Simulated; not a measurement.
A set of 12 reactions (group exchange), with CCSD(T)/CBS values in kJ/mol:

```tsv
reaction	ΔE
`N[BH][SnH3]` + `[SiH3][SeH]` → `NB[SiH2][SeH]` + `[SnH4]`	11.9
`FC[SiH2]CS` + BH₃ → `B[SiH2]CS` + `CF`	3.0
`BC#C` + `O1[SiH2]P1` → `B[SiH]1OP1` + `C#C`	56.4
`BBC[SiH3]` + `COCC=S` → `BBCOC` + `[SiH3]CC=S`	19.3
`CC(C)N[Si](Cl)(Cl)Cl` + `[Cl][SnH3]` → `[Cl][SnH2][Si](Cl)(Cl)Cl` + `CC(C)N`	50.6
`O=CO[SiH3]` + `OCF` → `O=CC(O)F` + `O[SiH3]`	35.4
`CB(N)C=[Se]` + `C=C` → `C=CC=[Se]` + `CBN`	18.4
`O[SiH2][GeH2][OH]` + `N=C(O)CBr` → `N=[C](O)[GeH2][OH]` + `O[SiH2]CBr`	-3.1
`Cl[SiH2]O[SiH](Cl)Cl` + `CO[SiH3]` → `CO[SiH2][SiH2]Cl` + `O[SiH](Cl)Cl`	123.0
`C[SiH2]CB(F)F` + `BSC#C` → `C#CSB[SiH2]C` + `CB(F)F`	14.0
`O[Si@H](Cl)[Si@@H](O)F` + `C=C` → `C=C[SiH](O)Cl` + `O[SiH2]F`	-28.8
`C=C=C[SiH2]C` + `CO[SiH](N)O` → `C[SiH2][SiH](N)O` + `C=C=COC`	208.8
```

Program: an electronic-structure code. Geometries: PBE0-D4/def2-TZVP. ΔE: electronic, gas phase. CBS: MP2 limit from def2 TZ/QZ plus the TZ coupled-cluster correction, frozen cores. This one scheme is used for every species. DFT in def2-TZVPP. B3LYP here is the variant with VWN-RPA as its local correlation; programs differ in this. def2 core potentials past Kr. For Br, Ge, Se, Sn outer-core shells are correlated without core-valence functions, which leaves a few kJ/mol of doubt a bond. Scalar relativity is left out up to krypton. Each species was taken in one conformer, which may not be the lowest.

**Question.** Give the mean, mean absolute and largest difference (level minus CCSD(T)/CBS, kJ/mol) for: PBE-D4, PBE0-D4, B3LYP-D4, B2PLYP, PBE, r2SCAN, PBE0, B3LYP, HF/def2-TZVPP, CCSD(T)/def2-TZVPP, HF/def2-QZVPP, SCS-MP2/def2-QZVPP, HF/CBS(def2), CCSD/CBS(def2). (Estimate.)

**Answer.** The program gave:
| level | mean | mean absolute | largest |
| --- | --- | --- | --- |
| PBE-D4 | -7.8 | 13.5 | -35.2 |
| PBE0-D4 | -4.3 | 8.9 | -21.1 |
| B3LYP-D4 | -0.6 | 4.7 | -9.7 |
| B2PLYP | 0.3 | 3.4 | -6.9 |
| PBE | -8.3 | 13.7 | -35.8 |
| r2SCAN | -2.0 | 5.4 | -10.8 |
| PBE0 | -4.8 | 9.0 | -21.5 |
| B3LYP | -1.4 | 6.3 | -10.7 |
| HF/def2-TZVPP | 7.4 | 11.5 | 24.4 |
| CCSD(T)/def2-TZVPP | 0.1 | 2.1 | 8.2 |
| HF/def2-QZVPP | 7.9 | 12.0 | 25.0 |
| SCS-MP2/def2-QZVPP | 2.9 | 5.1 | 11.3 |
| HF/CBS(def2) | 7.9 | 12.1 | 25.1 |
| CCSD/CBS(def2) | 1.4 | 1.9 | 4.5 |

The largest T1 diagnostic in the set is 0.021, for `B[SiH]1OP1` (customary mark 0.02).

CCSD(T)/CBS is a level of theory with its own doubt, and the functionals carry their triple-zeta basis error, so these figures describe this set and don't rank the functionals.

Wall times of runs on species here (4 to 16 atoms): PBE-D4/def2-TZVPP single point (47 runs), 0.4 to 12 s each on 2 to 4 threads, plus one NVIDIA H100 GPU for 4 of the runs; B3LYP-D4/def2-TZVPP single point (47 runs), 0.45 to 9 s each on 2 to 4 threads, plus one NVIDIA H100 GPU for 4 of the runs; PBE0-D4/def2-TZVP relaxation (47 runs), 2 to 75 s each on 2 to 4 threads, plus one NVIDIA H100 GPU for 4 of the runs; PBE0-D4/def2-TZVP vibrational analysis (33 runs), 3.5 s to 4.9 min each on 2 to 4 threads, plus one NVIDIA H100 GPU for one of the runs. They ran on various AMD EPYC, Arm Neoverse and Intel Xeon processors (where recorded). Some hosts and some GPUs were shared, so the times are rough. The program was a development build.
